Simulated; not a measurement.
Reactions of CH₆O₂SSi, SMILES `OC(S)O[SiH3]`.

Gas-phase electronic energies from the program, PBE0-D4/def2-TZVP geometries. CCSD(T)/CBS is the MP2 limit (def2-TZVPP, def2-QZVPP) plus CCSD(T) − MP2 in def2-TZVPP, frozen cores. This one scheme is used for every species. Functionals use def2-TZVPP. One conformer a species, not always the lowest.

```tsv
reaction	PBE-D4 (kJ/mol)	r2SCAN-D4 (kJ/mol)	B2PLYP (kJ/mol)	PBE0-D4 (kJ/mol)	CCSD(T)/CBS(def2) (kJ/mol)
`OC(S)O[SiH3]` → `CS[SiH](O)O`	-302	-316	-316	-311	-321
`OC(S)O[SiH3]` + `BN(C)[SiH2]Cl` → `BN([SiH3])[SiH2]Cl` + `COC(O)S`	56	56	57	55	56
`OC(S)O[SiH3]` → `O[SiH2]OCS`	-160	-168	-173	-164	-173
`OC(S)O[SiH3]` + H₂ → `OCO[SiH3]` + H₂S	-49	-53	-67	-57	-58
`OC(S)O[SiH3]` + NH₃ → `NC(S)O[SiH3]` + H₂O	-9	-7	-8	-11	-13
`OC(S)O[SiH3]` + `CB(C)[SiH3]` → `CB([SiH3])[SiH3]` + `COC(O)S`	172	187	192	179	192
`OC(S)O[SiH3]` → `OC[SiH](O)S`	-153	-154	-151	-155	-156
`OC(S)O[SiH3]` + CH₃SH → `CSC(O)S` + `O[SiH3]`	-15	-11	-11	-12	-16
`OC(S)O[SiH3]` + NH₃ → `NC(O)O[SiH3]` + H₂S	-14	-20	-23	-19	-19
`OC(S)O[SiH3]` + CH₃OH → `COC(O)S` + `O[SiH3]`	-11	-14	-15	-11	-13
```

Largest T1 diagnostic: 0.013, for `CB([SiH3])[SiH3]`.

Wall times of runs on species here: CCSD(T)/def2-TZVPP single point (20 runs), 0.1 s to 6.1 min each. They ran on 2 to 4 threads of various AMD EPYC, Arm Neoverse and Intel Xeon processors (where recorded), plus one NVIDIA H100 GPU for one of the runs. Some shared hosts and GPUs; development build.
